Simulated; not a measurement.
Task: Isoelectronic series with 41 electrons, all held in the configuration [Kr] 4d4 5s1, which need not be the ground one along the series. Method: Dirac Kohn-Sham, BLYP, spin-unpolarised, spherical densities, finite nucleus; open shells fill j = l - 1/2 first; Fermi nuclear charge, rms radius of each element as measured or else 0.836 A^(1/3) + 0.57 fm; computed with a radial shooting solver on a logarithmic mesh with Libxc functionals. Total energies (hartree) and mean radii <r> (bohr) (* marks an orbital that is empty in some or all of the ions):

ion    E (hartree)  4d5/2*   4d3/2   5s1/2
Nb     -3820.59776   2.256   2.219   3.736
In8+   -5862.99412  0.9776  0.9700   1.710
La16+   -8399.8127  0.6864  0.6800   1.187
Tb24+  -11455.7118  0.5356  0.5293  0.9164
Tl40+  -19274.7142  0.3750  0.3683  0.6268
Ac48+  -24147.4662  0.3264  0.3194  0.5378
Bk56+  -29771.4226  0.2889  0.2815  0.4679
Db64+  -36272.4339  0.2591  0.2512  0.4111

Estimate the row of Ta32+.

Result: E (hartree) -15065.1264; 4d5/2* 0.4408; 4d3/2 0.4344; 5s1/2 0.7460.

Time and hardware: 9 timed runs behind this took 0.1 to 0.12 s of wall time each (median 0.11 s), on one thread (processor not recorded).
